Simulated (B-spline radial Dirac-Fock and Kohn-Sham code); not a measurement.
## Two-hole binding energies of Th⁷⁰⁺

System: the Th⁷⁰⁺ ion, [Ar] 3d2.

Level of theory: Dirac-Fock (average of configuration) total-energy differences with a finite nucleus, the Breit interaction including its frequency dependence, and self-energy and vacuum-polarisation corrections; a B-spline atomic structure program. U is the two-hole binding energy less the two single-hole energies, the effective repulsion of the holes after relaxation. Each two-hole energy is an average over J within one jj subconfiguration.

| holes | E(a) (eV) | E(b) (eV) | E(ab) (eV) | U (eV) |
| --- | --- | --- | --- | --- |
| 1s⁻¹ 2p3/2⁻¹ | 115392.8 | 21867.6 | 137808.0 | 547.6 |
| 1s⁻¹ 3p1/2⁻¹ | 115392.8 | 9788.3 | ? | ? |
| 1s⁻¹ 3p3/2⁻¹ | 115392.8 | 8892.3 | 124524.0 | 238.9 |
| 2s⁻² | 26045.6 | 26045.6 | 52501.4 | 410.3 |
| 2p1/2⁻² | 25311.3 | 25311.3 | 51138.4 | 515.7 |
| 2s⁻¹ 2p3/2⁻¹ | 26045.6 | 21867.6 | 48280.2 | 367.0 |
| 2p3/2⁻² | 21867.6 | 21867.6 | 44141.8 | 406.5 |
| 2s⁻¹ 3p1/2⁻¹ | 26045.6 | 9788.3 | 36058.1 | 224.2 |
| 2p1/2⁻¹ 3s⁻¹ | 25311.3 | 10092.1 | 35619.8 | 216.4 |
| 2s⁻¹ 3p3/2⁻¹ | 26045.6 | 8892.3 | 35143.0 | 205.2 |
| 2p3/2⁻¹ 3s⁻¹ | 21867.6 | 10092.1 | 32169.3 | 209.6 |
| 2p3/2⁻¹ 3p1/2⁻¹ | 21867.6 | 9788.3 | 31881.4 | 225.4 |
| 3p1/2⁻² | 9788.3 | 9788.3 | 19755.7 | 179.0 |
| 3p3/2⁻² | 8892.3 | 8892.3 | 17940.2 | 155.5 |

Question: Give the missing two-hole energy and U.

Answer: E(ab) = 125463.1 eV and U = 281.9 eV.

Values without a named source are computed, but for edge energies of neutral atoms, which are taken from tables.
